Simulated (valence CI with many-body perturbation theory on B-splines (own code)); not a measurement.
Cf LXXXVI in three bases

Calculated by valence CI with perturbative core correlation (CI+MBPT): three valence electrons over a frozen Dirac-Fock core [Ne], radial functions for each j: 9 s, 9 p, 8 d, 6 f, 3 g, 1 h, with the one-electron correlation potential Σ1 (screened to all orders), the two-electron term Σ2, the three-electron term Σ3, Breit, model QED; selected single and double excitations, second order for the rest, scaled by the run's own slope (own B-spline code, finite nucleus).

No measured spectrum was set against this ion. As an estimate, large intervals hold to a few tenths of a per cent, small ones and those within an open d or f shell to about a per cent.

The reference run has the lowest level (3s^2 3p1/2) J=1/2 and an ionisation energy of 13659.3 eV. Its largest variational space holds 8380 state functions.

Levels are named by their leading jj configuration (3d3/2^4 stands for four electrons in 3d with j = 3/2), which in mixed levels can hold well under half, so a name can repeat and another be missing. Letters in brackets count levels of one name in rising energy.

Changed runs:
A. basis 6 s, 6 p, 5 d, 3 f, 1 g
B. basis 5 s, 5 p, 4 d, 2 f

Excitation energies of the reference run in cm⁻¹, and shifts in cm⁻¹:

| Level | Reference | A | B |
| --- | --- | --- | --- |
| (3s 3p1/2^2) J=1/2 | 2189850 | -82 | -165 |
| (3s^2 3p3/2) J=3/2 | 11774900 | -37 | -139 |
| (3s 3p1/2 3p3/2) J=3/2 [a] | 13584600 | -248 | -790 |
| (3s 3p1/2 3p3/2) J=5/2 | 13804500 | -24 | -203 |
| (3s 3p1/2 3p3/2) J=3/2 [b] | 13981800 | -35 | -200 |
| (3s 3p1/2 3p3/2) J=1/2 | 14156000 | -20 | -45 |
| (3s^2 3d3/2) J=3/2 | 14549000 | +294 | +912 |
| (3s 3p1/2 3d3/2) J=3/2 [a] | 15987900 | -149 | -550 |
| (3p1/2^2 3p3/2) J=3/2 | 16221300 | -116 | -305 |
| (3s 3p1/2 3d3/2) J=5/2 | 16227800 | +118 | +124 |
| (3s 3p1/2 3d3/2) J=1/2 | 16561700 | +212 | +470 |
| (3s 3p1/2 3d3/2) J=3/2 [b] | 16717300 | +220 | +770 |
| Ionisation energy (eV) | 13659.3 | -0.022 | -0.085 |

Run times: 3 timed runs behind this needed 9.1 to 16 s of wall time each, on one thread of Arm Neoverse V1. The hosts were shared, so the times are rough.
